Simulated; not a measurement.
# A barrier at the coupled-cluster level

Start structure (SnSiH8S, closed shell), relaxed at PBE0-D4/def2-TZVP:

Sn1  (-0.807, 0.228, -1.922)
S2  (0.979, 1.502, -0.928)
H3  (-0.050, -1.162, -2.543)
H4  (-1.954, -0.159, -0.722)
H5  (-1.530, 1.151, -3.160)
H6  (0.555, -1.546, 0.663)
Si7  (0.645, -0.795, 1.942)
H8  (0.162, 2.461, -0.461)
H9  (1.975, -0.153, 2.065)
H10  (-0.431, 0.226, 2.000)
H11  (0.458, -1.753, 3.065)
(Å)

The step: SnH₄S ([SH][SnH3]) + SiH₄ → SnSiH₆ ([SiH3][SnH3]) + H₂S; bonds formed: Sn1–Si7, S2–H6; bonds broken: Sn1–S2, H6–Si7. Computed with an electronic-structure code (basis: def2-TZVPP and def2-QZVPP); correlated methods freeze the cores. Filled d shells of the heavier atoms are correlated. Core potentials replace the inner electrons of the atoms past krypton. The def2 sets are not built for correlating such inner shells, so the correlated values are less sure here. Extrapolation: Hartree–Fock as exp(−7.88 √X), correlation as X^−2.97. Energies below are by CCSD(T) at an estimated basis limit (MP2 extrapolated from triple and quadruple zeta, plus CCSD(T) − MP2 in triple zeta).

Problem. What are the electronic barrier and the energy of the step, from the start structure to the end structure? (To be estimated.)

Solution. Computed: Barrier 2.493 eV; step energy 0.327 eV (uphill); reverse barrier, their difference, 2.165 eV. Barrier and step energy count from the start structure, the reverse barrier from the end structure.

The saddle point: One imaginary mode of 1267i cm⁻¹.
| pair | start (Å) | saddle (Å) | end (Å) |
| --- | --- | --- | --- |
| Sn1–Si7 | 4.25 | 2.91 | 2.56 |
| S2–H6 | 3.46 | 1.70 | 1.34 |
| Sn1–S2 | 2.41 | 2.77 | 3.82 |
| H6–Si7 | 1.49 | 1.84 | 3.59 |

Zero-point energy (harmonic, PBE0-D4): ZPE is 1.676 eV at the start and 1.582 eV at the saddle, so the barrier goes from 2.493 to 2.398 eV.

The T1 diagnostic stays at or below 0.016.

Labels in which every atom is bracketed show which atoms are joined, not bond orders.

For scale, one of the runs: CCSD(T)/def2-TZVPP, 246 basis functions, launched by `dft run in.yaml --threads 4 --pin off --events-out ev --progress --plain --max-ram 9574MiB`. Hardware: 4 CPU threads of an Intel Xeon, shared host. Wall time 3.3 min; peak host memory 5 GiB.
